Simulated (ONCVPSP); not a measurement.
Building the ONCV potential for francium (Fr) (LDA (Perdew-Wang 92), scalar-relativistic).

ONCVPSP 4.0.1 input, shortened (lines: element, Z, core and valence counts, functional; n l f; lmax; l rc ep ncon nbas qcut; lloc lpopt rc5 dvloc0; l nproj debl; icmod fcfact rcfact), LDA (Perdew-Wang 92), scalar-relativistic:

```
  Fr 87.00   13    4  -001012      upf
    1    0    2.00
    2    0    2.00
    2    1    6.00
    3    0    2.00
    3    1    6.00
    3    2   10.00
    4    0    2.00
    4    1    6.00
    4    2   10.00
    4    3   14.00
    5    0    2.00
    5    1    6.00
    5    2   10.00
    6    0    2.00
    6    1    6.00
    7    0    0.50
    7    1    0.50
    2
    0    2.45    0.00    4    7    4.30
    1    3.20    0.00    4    8    4.90
    2    2.60    0.09    4    9    4.20
    4    5    1.55    0.00
    0    2    0.50
    1    2    1.70
    2    2    2.60
    1    0.35    0.00
```

All-electron outer shells of the reference configuration (LDA (PZ), scalar-relativistic, ld1.x):

| shell | level (eV) | outermost node (bohr) | outermost maximum (bohr) |
| --- | --- | --- | --- |
| 5d | -58.47 | 0.47 | 0.91 |
| 6s | -29.47 | 0.88 | 1.58 |
| 6p | -13.09 | 1.01 | 1.93 |
| 7s | -2.75 | 2.11 | 4.41 |
| 7p | -1.03 | 2.78 | 6.92 |

Q: Estimate the cutoffs (Ha) at which the residual kinetic energy of the hardest occupied pseudo-wave falls to 1 and 0.1 mHa per electron.

A: 7.5 Ha and 9.4 Ha.

Q: Does the potential have ghost states?

A: Ghosts flagged at negative energy: s at -40.1 eV; GHOST(+) flagged for p at 37.1 eV, d at 112.1 eV. A true bound ghost makes a file unfit for plane-wave use.

Q: Tests: 6s2 6p6 7s1 7p0; 6s2 6p6 7s0 7p0; 6s2 6p6 7s0.5 7p0; 6s2 6p6 7s0 7p1. Which has the largest error in its energy relative to the reference configuration, and how large is it?

A: 6s2 6p6 7s0 7p0, with -0.3 meV (all-electron minus pseudo) on +3.34 eV.

The ONCVPSP run behind this took 5.2 s of wall time on one thread (processor not recorded).
